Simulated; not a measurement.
Values are calculated unless marked as measured or tabulated.
I44+, 9 electrons, occupied as [He] 2s1.5 2p5 3d0.5 (fractional occupations, a model configuration). Level of theory: Dirac Kohn-Sham, LDA (Slater exchange, Perdew-Wang correlation), spin-unpolarised, spherical densities, finite nucleus; open shells are shared between the two j in proportion to 2j + 1; Fermi nuclear charge, rms radius 4.75 fm (a radial shooting solver on a logarithmic mesh with Libxc functionals).

Unscreened Slater integrals over Kohn-Sham orbitals (eV). Large and small components are both included.

\begin{tabular}{lr}
integral & value \\ \hline
F0(3d5/2,3d5/2) & 108.33 \\
F2(3d5/2,3d5/2) & 56.717 \\
F4(3d5/2,3d5/2) & 36.872 \\
F0(3d5/2,3d3/2) & 108.92 \\
F2(3d5/2,3d3/2) & 56.890 \\
G2(3d5/2,3d3/2) & 56.286 \\
G4(3d5/2,3d3/2) & 36.583 \\
F0(3d5/2,2p3/2) & 135.38 \\
F2(3d5/2,2p3/2) & 44.083 \\
G1(3d5/2,2p3/2) & 42.782 \\
G3(3d5/2,2p3/2) & 24.801 \\
F0(3d5/2,2p1/2) & 136.04 \\
G3(3d5/2,2p1/2) & 22.569 \\
F0(3d3/2,3d3/2) & 109.52 \\
F2(3d3/2,3d3/2) & 57.081 \\
F0(3d3/2,2p3/2) & 136.93 \\
F2(3d3/2,2p3/2) & 45.184 \\
G1(3d3/2,2p3/2) & 42.964 \\
G3(3d3/2,2p3/2) & 24.899 \\
F0(3d3/2,2p1/2) & 137.64 \\
G1(3d3/2,2p1/2) & 40.580 \\
F0(2p3/2,2p3/2) & 246.17 \\
F2(2p3/2,2p3/2) & 117.72 \\
F0(2p3/2,2p1/2) & 252.80 \\
G2(2p3/2,2p1/2) & 116.52 \\
F0(2p1/2,2p1/2) & 260.18 \\
\end{tabular}

Time and hardware: the calculation behind this took 0.04 s (wall time) on one thread (processor not recorded).
